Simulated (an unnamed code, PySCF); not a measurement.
B3LYP/6-311+G** against CCSD(T) for CH4Si. Each level is taken at its own relaxed geometries (PySCF for B3LYP/6-311+G**; the unnamed code for the rest; where no basis is named, def2-TZVP; correlated levels with the program's default frozen cores; DFT functionals carry a dispersion term only where D3 is named; B3LYP without a tag has the VWN-RPA local term).

The structure compared is the lowest at CCSD(T) among those that both levels reach and that pass the checks made (modes over 15 cm⁻¹, clear bonding, no singlet with degenerate open orbitals and, where defined, T1 under 0.022 for singlets or 0.03 for open shells and <S²> within 0.1 of the pure value). Its geometry at CCSD(T):

```xyz
6

C     -0.9289    -0.0143     0.0164
Si     0.7857     0.0122    -0.0138
H     -1.4908    -0.9391     0.1097
H     -1.5221     0.8926    -0.0566
H      1.5570     1.2619    -0.1401
H      1.5991    -1.2132     0.0845
```
Charge 0, spin multiplicity 1.

| quantity | B3LYP/6-311+G** | B3LYP/6-31G* | r2SCANh | CAM-B3LYP | CCSD(T) |
|---|---|---|---|---|---|
| triplet above singlet (kcal/mol) | … | 34.0 | 29.0 | 33.9 | 37.5 |
| mean C–H bond of the singlet (Å) | … | 1.086 | 1.082 | 1.081 | 1.086 |
| mean C–Si bond of the singlet (Å) | … | 1.710 | 1.698 | 1.690 | 1.715 |
| mean Si–H bond of the singlet (Å) | … | 1.479 | 1.475 | 1.471 | 1.474 |
| highest mode of the singlet (cm⁻¹) | … | 3256 | 3264 | 3259 | 3231 |
| harmonic zero-point energy of the singlet (kcal/mol) | … | 25.26 | 25.23 | 25.46 | 25.05 |

Q: Estimate the withheld B3LYP/6-311+G** values from the levels shown.

A: 
- triplet above singlet (kcal/mol), B3LYP/6-311+G**: 35.1
- mean C–H bond of the singlet (Å), B3LYP/6-311+G**: 1.084
- mean C–Si bond of the singlet (Å), B3LYP/6-311+G**: 1.708
- mean Si–H bond of the singlet (Å), B3LYP/6-311+G**: 1.476
- highest mode of the singlet (cm⁻¹), B3LYP/6-311+G**: 3229
- harmonic zero-point energy of the singlet (kcal/mol), B3LYP/6-311+G**: 25.12

B3LYP/6-311+G** − CCSD(T): triplet above singlet (kcal/mol) -2.4; mean C–H bond of the singlet (Å) -0.002; mean C–Si bond of the singlet (Å) -0.007; mean Si–H bond of the singlet (Å) +0.002; highest mode of the singlet (cm⁻¹) -2; harmonic zero-point energy of the singlet (kcal/mol) +0.07.

Energy differences are electronic, without zero-point terms. Open shells are unrestricted. Singlets are restricted at B3LYP/6-311+G**, CCSD(T). Singlets are unrestricted at B3LYP/6-31G*, r2SCANh, CAM-B3LYP. CCSD(T) started from a stationary point reached with r2SCANh/def2-TZVP. Only some starts were tried; other isomers or loose complexes may lie lower. Modes are matched by rank, not by symmetry. The multiplicity alone is fixed; the levels may sit in different spatial states. 

CCSD(T) is a level with limits of its own, so these are differences from it and not errors. Differences are taken before rounding.
Like structures have the same bonds, angles within 12° and torsions within 30°; open shells and d-metal species must also agree within 0.045 Å and 12 % in the top mode, and such a diatomic may not be both longer by over 0.015 Å and stiffer by over 3 % at one level, to screen out the grossest mismatches of electronic state.
CCSD(T): The log notes that the restricted HF determinant, a minimum among restricted ones, is lowered by spin polarisation, as is common in HF with low-lying triplets, stretched bonds or diradicals.
Bonds are judged by distance (1.2 times the sum of covalent radii, 1.32 for bridging hydrogen, 1.5 where pieces are held stiffly; atoms across a flat four-ring of two O, N, S or halogen bridges, and doubly bridged s-block atoms, are not joined).
